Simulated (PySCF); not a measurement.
Isomers of C4H6N2S.

All values: PBE0/pcSseg-1 (PySCF) at GFN2-xTB geometries, gas phase, one conformer each.

Question: Rank by the highest Hirshfeld charge on any atom, highest value first.
A. 2,5-dimethyl-1,3,4-thiadiazole (`CC1=NN=C(C)S1`)
B. `CC1=C(N)SN=C1`
C. `Cc1nnsc1C`
D. `[CH3:1][CH2:2][c:3]1[cH:4][n:5][s:6][n:7]1` with C1–C2–C3–C4 73°
E. `[CH3:1][CH2:2][c:3]1[cH:4][n:5][n:6][s:7]1` with C1–C2–C3–C4 113°

Answer: D (+0.236 e), E (+0.168 e), C (+0.158 e), B (+0.135 e), A (+0.071 e).

Question: Rank by the highest IAO charge on any atom, lowest value first.
A. `Cc1cnsc1N`
B. `[NH2:1][CH2:2][c:3]1[cH:4][n:5][s:6][cH:7]1` with H–N1–C2–C3 179° and -62°, N1–C2–C3–C4 -46°
C. `[CH3:1][CH2:2][c:3]1[cH:4][n:5][s:6][n:7]1` with C1–C2–C3–C4 73°
D. `[CH3:1][c:2]1[n:3][nH:4][cH:5][c:6]1[SH:7]` with C5–C6–S7–H 0°
E. `Cc1nnc(C)s1` (2,5-dimethyl-1,3,4-thiadiazole)

Answer: E (+0.196 e), D (+0.303 e), A (+0.440 e), B (+0.504 e), C (+0.673 e).

Question: Rank by the lowest IAO charge on any atom, lowest value first.
A. `Cc1cnsc1N`
B. `[CH3:1][CH2:2][c:3]1[cH:4][n:5][n:6][s:7]1` with C1–C2–C3–C4 113°
C. `[CH3:1][CH2:2][c:3]1[cH:4][n:5][s:6][n:7]1` with C1–C2–C3–C4 73°
D. `[NH2:1][CH2:2][c:3]1[cH:4][n:5][s:6][cH:7]1` with H–N1–C2–C3 179° and -62°, N1–C2–C3–C4 -46°
E. `[CH3:1][c:2]1[n:3][nH:4][cH:5][c:6]1[SH:7]` with C5–C6–S7–H 0°

Answer: D (-0.578 e), A (-0.498 e), C (-0.467 e), E (-0.438 e), B (-0.414 e).

All values together:

```json
{"SMILES": "Cc1nnsc1C", "μ (D)": "4.36", "HOMO (eV)": "-7.20", "LUMO (eV)": "-1.27", "lowest IAO charge (e)": "-0.435 (C)", "highest IAO charge (e)": "+0.451 (S)", "lowest Hirshfeld charge (e)": "-0.135 (N)", "highest Hirshfeld charge (e)": "+0.158 (S)"}
{"SMILES": "CCc1cnns1", "μ (D)": "4.41", "HOMO (eV)": "-7.32", "LUMO (eV)": "-1.42", "lowest IAO charge (e)": "-0.414 (C)", "highest IAO charge (e)": "+0.442 (S)", "lowest Hirshfeld charge (e)": "-0.127 (N)", "highest Hirshfeld charge (e)": "+0.168 (S)"}
{"SMILES": "Cc1cnsc1N", "μ (D)": "4.12", "HOMO (eV)": "-6.19", "LUMO (eV)": "-0.18", "lowest IAO charge (e)": "-0.498 (N)", "highest IAO charge (e)": "+0.440 (S)", "lowest Hirshfeld charge (e)": "-0.224 (N)", "highest Hirshfeld charge (e)": "+0.135 (H)"}
{"SMILES": "Cc1n[nH]cc1S", "μ (D)": "2.73", "HOMO (eV)": "-6.13", "LUMO (eV)": "0.47", "lowest IAO charge (e)": "-0.438 (C)", "highest IAO charge (e)": "+0.303 (H)", "lowest Hirshfeld charge (e)": "-0.157 (N)", "highest Hirshfeld charge (e)": "+0.161 (H)"}
{"SMILES": "CCc1cnsn1", "μ (D)": "2.10", "HOMO (eV)": "-7.73", "LUMO (eV)": "-1.36", "lowest IAO charge (e)": "-0.467 (N)", "highest IAO charge (e)": "+0.673 (S)", "lowest Hirshfeld charge (e)": "-0.196 (N)", "highest Hirshfeld charge (e)": "+0.236 (S)"}
{"SMILES": "Cc1nnc(C)s1", "μ (D)": "3.09", "HOMO (eV)": "-7.42", "LUMO (eV)": "-0.95", "lowest IAO charge (e)": "-0.438 (C)", "highest IAO charge (e)": "+0.196 (S)", "lowest Hirshfeld charge (e)": "-0.136 (N)", "highest Hirshfeld charge (e)": "+0.071 (S)"}
{"SMILES": "NCc1cnsc1", "μ (D)": "3.84", "HOMO (eV)": "-7.02", "LUMO (eV)": "-0.77", "lowest IAO charge (e)": "-0.578 (N)", "highest IAO charge (e)": "+0.504 (S)", "lowest Hirshfeld charge (e)": "-0.234 (N)", "highest Hirshfeld charge (e)": "+0.159 (S)"}
```

Conformers: `[CH3:1][CH2:2][c:3]1[cH:4][n:5][n:6][s:7]1` with C1–C2–C3–C4 113°; `[CH3:1][c:2]1[n:3][nH:4][cH:5][c:6]1[SH:7]` with C5–C6–S7–H 0°; `[CH3:1][CH2:2][c:3]1[cH:4][n:5][s:6][n:7]1` with C1–C2–C3–C4 73°; `[NH2:1][CH2:2][c:3]1[cH:4][n:5][s:6][cH:7]1` with H–N1–C2–C3 179° and -62°, N1–C2–C3–C4 -46°.

Cost: 7 timed runs behind this (PBE0/pcSseg-1 NMR shielding; inputs of 13 atoms) took 15 to 50 s of wall time each (median 19 s), on one thread of various Arm Neoverse processors (where recorded). Some hosts were shared with other jobs.
